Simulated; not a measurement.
The multiplicity was assumed; other spin states weren't computed.

Cartesian coordinates (Å):
```xyz
51

Co    -0.0004     0.0004    -0.0001
N     -2.9467     0.1045    -0.2010
C     -2.5488     0.8930    -1.3218
N     -1.0230     1.0608    -1.3893
C     -0.5783     2.4855    -1.2882
C      0.9158     2.4918    -1.0578
N      1.2034     1.6238     0.1262
C      2.6954     1.2980     0.2943
N      2.9461    -0.1038     0.2010
C      2.5480    -0.8845     1.3273
N      1.0208    -0.9108     1.4927
C      0.5539    -0.3194     2.7850
C     -0.9429    -0.1266     2.6950
N     -1.2316     0.6698     1.4621
C     -2.7203     0.6860     1.0824
C      2.7190    -0.6940    -1.0783
N      1.2199    -0.8345    -1.3843
C      0.7836    -2.2528    -1.5730
C     -0.7279    -2.2806    -1.5610
N     -1.1913    -1.6085    -0.3074
C     -2.6957    -1.2966    -0.3038
H     -2.8914     0.4172    -2.2612
H     -3.0039     1.9016    -1.2637
H     -0.7316     0.7261    -2.3222
H     -1.1165     2.9629    -0.4421
H     -0.8561     3.0570    -2.1995
H      1.3032     3.5214    -0.9023
H      1.4589     2.0814    -1.9353
H      0.9242     2.1629     0.9620
H      3.0288     1.6780     1.2795
H      3.2575     1.8427    -0.4900
H      2.9064    -1.9259     1.2126
H      2.9881    -0.4719     2.2567
H      0.7439    -1.9059     1.5067
H      0.8340    -0.9651     3.6447
H      1.0748     0.6495     2.9373
H     -1.4690    -1.1014     2.6153
H     -1.3477     0.3757     3.5996
H     -0.9720     1.6469     1.6743
H     -3.2804     0.1307     1.8607
H     -3.0733     1.7355     1.0909
H      3.1822    -0.0735    -1.8698
H      3.1758    -1.7025    -1.1236
H      1.0574    -0.3536    -2.2841
H      1.1948    -2.6759    -2.5145
H      1.2029    -2.8630    -0.7452
H     -1.1205    -3.3178    -1.6275
H     -1.1461    -1.7304    -2.4304
H     -1.0280    -2.2767     0.4632
H     -3.1330    -1.6983    -1.2392
H     -3.1622    -1.8290     0.5478
```
Charge +3, spin multiplicity 1.

**Question.** What is the computed charge on the central atom (Mulliken), LUMO and total energy (PBE0-D3(BJ)/def2-SVP // PBE-D3(BJ)/def2-SVP)?

**Answer.** 
| Property | Value |
|---|---|
| charge on the central atom (Mulliken) | 0.42 e |
| LUMO | -12.81 eV |
| total energy | -62400.94 eV |
